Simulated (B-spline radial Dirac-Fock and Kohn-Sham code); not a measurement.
How the binding energies of Am⁴⁸⁺ add up

System: the Am⁴⁸⁺ ion in the configuration 1s2 2s2 2p6 3s2 3p6 3d10 4s2 4p6 4d10 4f1; nuclear rms radius 5.9048 fm (A = 243).

The computed values come from a radial B-spline solver: Dirac-Fock ΔSCF + Breit + QED. The model has no electron correlation. Energies are counted from the vacuum level.

All terms are in eV, carry their sign (relaxation lowers the binding energy) and add up to the binding energy; ⟨r⟩ is the mean radius of the orbital in the initial state.

```
  subshell  −ε (Koopmans)  relaxation    Breit  self-energy  vacuum polarisation  binding energy  ⟨r⟩ (bohr)
    K (1s)       128162.0      -77.02  -538.15      -389.46               101.92        127259.3       0.013
   L1 (2s)        26253.2      -34.46   -69.28       -65.12                16.51         26100.9       0.054
L2 (2p1/2)        25396.8      -40.40  -113.86        -6.79                 2.19         25238.0       0.043
L3 (2p3/2)        20898.2      -33.84   -60.03        -6.08                -0.47         20797.7       0.054
   M1 (3s)         8425.4      -11.07   -14.84       -15.55                 3.95          8387.9       0.139
M2 (3p1/2)         8039.8      -12.35   -24.22        -2.06                 0.59          8001.8       0.131
M3 (3p3/2)         6967.3      -10.02   -12.33        -1.71                -0.14          6943.1       0.149
M4 (3d3/2)         6371.6      -12.67   -10.75         0.91                -0.16          6348.9       0.128
M5 (3d5/2)         6159.4      -11.83    -7.35         0.38                -0.15          6140.5       0.133
   N1 (4s)         3655.9       -2.02    -4.52        -4.80                 1.22          3645.8       0.288
N2 (4p1/2)         3478.8       -2.19    -7.21        -0.62                 0.19          3469.0       0.284
N3 (4p3/2)         3146.0       -1.71    -3.54        -0.53                -0.05          3140.2       0.312
N4 (4d3/2)         2867.5       -1.96    -2.96         0.26                -0.05          2862.8       0.301
N5 (4d5/2)         2802.6       -1.77    -1.94         0.10                -0.05          2798.9       0.309
 N6,7 (4f)         2483.5       -2.20    -0.49         0.21                -0.04          2481.0       0.284
```

For the deepest level, K (1s), the Breit terms make up -0.423 % of the binding energy, QED -0.226 % and orbital relaxation -0.061 %.

Spin-orbit splittings: 2p 4440.2 eV, 3p 1058.7 eV, 3d 208.4 eV, 4p 328.8 eV, 4d 63.85 eV.

Going to the tabulated ground configuration of the next ion removes an electron from N6,7 (4f), computed at 2481.0 eV. NIST lists 2480 ± 120 eV as the ionisation energy of this species (theoretical), -1.03 eV from the computed value, within the stated uncertainty.
